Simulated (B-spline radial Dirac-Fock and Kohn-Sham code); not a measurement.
# What relativity does to the binding energies of At⁴⁺

System: the At⁴⁺ ion in the configuration [Xe] 4f14 5d10 6s2 6p1.

Both columns are ΔSCF binding energies of the configuration average from a radial atomic solver: non-relativistic Hartree-Fock with a point nucleus, and Dirac-Fock with a finite nucleus and the Coulomb interaction alone, averaged over the two j levels with weights 2j+1.

| shell | Hartree-Fock (eV) | Dirac-Fock (eV) | shift (eV) | shift (%) |
| --- | --- | --- | --- | --- |
| 1s | 85747.0 | 96331.1 | +10584.10 | +12.34 |
| 2s | 14739.5 | 17614.4 | +2874.98 | +19.51 |
| 2p | 14192.6 | 15170.3 | +977.69 | +6.89 |
| 3s | 3660.1 | 4387.7 | +727.56 | +19.88 |
| 3p | 3398.0 | 3673.9 | +275.93 | +8.12 |
| 3d | 2914.0 | 2887.7 | -26.22 | -0.90 |
| 4s | 913.1 | 1101.6 | +188.53 | +20.65 |
| 4p | 795.0 | 861.8 | +66.74 | +8.39 |
| 4d | 577.9 | 567.7 | -10.28 | -1.78 |
| 4f | 279.5 | 254.1 | -25.39 | -9.08 |
| 5s | 213.0 | 251.4 | +38.46 | +18.06 |
| 5p | 168.9 | 179.1 | +10.18 | +6.02 |
| 5d | 93.95 | 89.42 | -4.54 | -4.83 |
| 6s | 54.71 | 61.48 | +6.76 | +12.36 |
| 6p | 45.53 | 46.83 | +1.31 | +2.87 |

Relativity binds 1s, 2s, 2p, 3s, 3p, 4s, 4p, 5s, 5p, 6s, 6p more strongly, among those listed most of all 4s in relative terms, and 3d, 4d, 4f, 5d more weakly, because the contracted s and p shells screen the nucleus better.

Values without a named source are computed, but for edge energies of neutral atoms, which are taken from tables.
